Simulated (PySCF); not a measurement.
NICS in isomers of C5H6N2O.

Probes without a nucleus sit at each ring's centroid and 1 Å off its mean plane on both sides; NICS is minus the shielding there, NICSzz its component along the normal. Level: GIAO PBE0/pcSseg-1 (PySCF, non-relativistic, gas phase) on the GFN2-xTB geometries, one conformer each. Atom numbers follow the mapped SMILES.

Question: Order these rings by mean NICS(1)zz, lowest (most negative) first (ppm).
A. ring C1–N2–N3–C4–O8 in `[cH:1]1[n:2][n:3][c:4]([CH:5]2[CH2:6][CH2:7]2)[o:8]1`
B. ring C2–C3–N4–C5–C6–C7 in `[NH2:1][c:2]1[cH:3][n:4][cH:5][cH:6][c:7]1[OH:8]`
C. ring C4–N5–C6–N7–O8 in `[CH2:1]=[CH:2][CH2:3][c:4]1[n:5][cH:6][n:7][o:8]1`

Answer: C (-28.3), A (-26.3), B (-24.8).

```csv
SMILES,ring,NICS(0),NICS(1),NICS(1)zz,HOMA,rms pucker (Å),ring atoms with four or more neighbours
C=CCc1ncno1,5-membered ring with 2 N and O; formal bonds all aromatic,-11.4,-11.1,-28.3,0.64,0.00,0
c1nnc(C2CC2)o1,5-membered ring with 2 N and O; formal bonds all aromatic,-9.8,-10.2,-26.3,0.42,0.00,0
Nc1cnccc1O,6-membered ring with N; formal bonds all aromatic,-8.9,-10.4,-24.8,0.98,0.00,0
```

NICS(0) gives the same order. The isotropic NICS(1) gives another order. HOMA uses Krygowski's 1993 parameters. NICS(1) and NICS(1)zz are means over the two faces.

Cost: 3 timed runs behind this (PBE0/pcSseg-1 NMR shielding; inputs of 14 atoms) took 14 to 23 s of wall time each, on one thread of Arm Neoverse V1 or Arm Neoverse V2 (where recorded). Some hosts were shared, so the times are rough.
